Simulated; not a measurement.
Reactions of `S[SiH2]C[SeH]`.

Computed with an electronic-structure code on PBE0-D4/def2-TZVP structures; ΔE is electronic, products minus reactants. CCSD(T)/CBS is the MP2 limit (def2-TZVPP, def2-QZVPP) plus CCSD(T) − MP2 in def2-TZVPP, frozen cores. This one scheme is used for every species. Functionals use def2-TZVPP. B3LYP here is the variant with VWN-RPA as its local correlation; programs differ in this. Triplets are unrestricted, without spin–orbit coupling. For Se outer-core shells are correlated without core-valence functions, which leaves a few kJ/mol of doubt a bond. Scalar relativity is left out up to krypton. One conformer a species, not always the lowest.

| reaction | CCSD/CBS(def2) (kJ/mol) | r2SCAN-D4 (kJ/mol) | B3LYP-D4 (kJ/mol) | PBE-D4 (kJ/mol) | CCSD(T)/CBS(def2) (kJ/mol) |
| --- | --- | --- | --- | --- | --- |
| `S[SiH2]C[SeH]` + H₂S → `S[SiH2]S` + `C[SeH]` | -58 | -63 | -60 | -62 | -57 |
| `S[SiH2]C[SeH]` + `C=N` → `C=N[SiH2]S` + `C[SeH]` | -41 | -44 | -46 | -39 | -39 |
| `S[SiH2]C[SeH]` → `[CH2]` (triplet) + `S[SiH2][SeH]` | 353 | 340 | 358 | 370 | 366 |
| `S[SiH2]C[SeH]` + NH₃ → `N[SiH2]C[SeH]` + H₂S | 3 | 6 | 2 | 12 | 5 |
| `S[SiH2]C[SeH]` + NH₃ → `NC[SeH]` + `[SiH3]S` | 82 | 81 | 77 | 77 | 84 |
| `S[SiH2]C[SeH]` + `[NH2][AlH2]` → `[NH2][AlH][SiH2]S` + `C[SeH]` | -4 | -11 | -8 | -19 | -4 |
| `S[SiH2]C[SeH]` + H₂ → `[SiH3]C[SeH]` + H₂S | 34 | 42 | 36 | 42 | 39 |
| `S[SiH2]C[SeH]` → `C[SeH]` + `[SiH]S` | 162 | 169 | 150 | 153 | 164 |
| `S[SiH2]C[SeH]` + HCl → `S[SiH2]CCl` + H₂Se | 24 | 20 | 19 | 20 | 25 |
| `S[SiH2]C[SeH]` + `O=CO` → `O=COC[SiH2]S` + H₂Se | 55 | 49 | 48 | 51 | 55 |

Largest T1 diagnostic: 0.016, for `[SiH]S`.

Wall-clock times of runs on species here (2 to 12 atoms): PBE-D4/def2-TZVPP single point (22 runs), 0.1 to 3.3 s each on 2 to 4 threads, plus one NVIDIA H100 GPU for one of the runs; PBE0-D4/def2-TZVP vibrational analysis (19 runs), 0.15 s to 2.7 min each on 2 threads. They ran on various AMD EPYC, Arm Neoverse and Intel Xeon processors (where recorded). Some hosts and some GPUs were shared, and the program was a development build.
